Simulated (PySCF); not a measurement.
BH₆P, neutral, multiplicity 1.

```xyz
8

B      0.0000     0.0000     1.3790
H     -1.0142     0.5855     1.6651
H      0.0000    -1.1711     1.6651
H      1.0142     0.5855     1.6651
P      0.0000     0.0000    -0.5507
H     -1.0758    -0.6211    -1.2100
H      1.0758    -0.6211    -1.2100
H      0.0000     1.2422    -1.2100
```
Charge 0, spin multiplicity 1.

Geometry optimised at B3LYP-D3(BJ)/def2-TZVP. The isomer is the one that the SMILES or the coordinates give; other isomers of the formula were not compared.

Calculation: PBE/pcSseg-2 run with PySCF. Non-relativistic, no solvent.

Question: Give the absolute GIAO shielding of each atom: isotropic value and principal components (ppm). (Estimate from the structure and the level; the computed values follow.)

Answer: 
```tsv
atom	σ(iso)	σ11	σ22	σ33	span
B1	148.6	148.3	148.8	148.8	0.5
H2	30.4	27.3	29.2	34.7	7.4
H3	30.4	27.3	29.2	34.7	7.4
H4	30.4	27.3	29.2	34.7	7.4
P5	432.0	396.2	396.2	503.6	107.4
H6	27.0	23.8	23.9	33.5	9.7
H7	27.0	23.8	23.9	33.5	9.7
H8	27.0	23.8	23.9	33.5	9.7
```
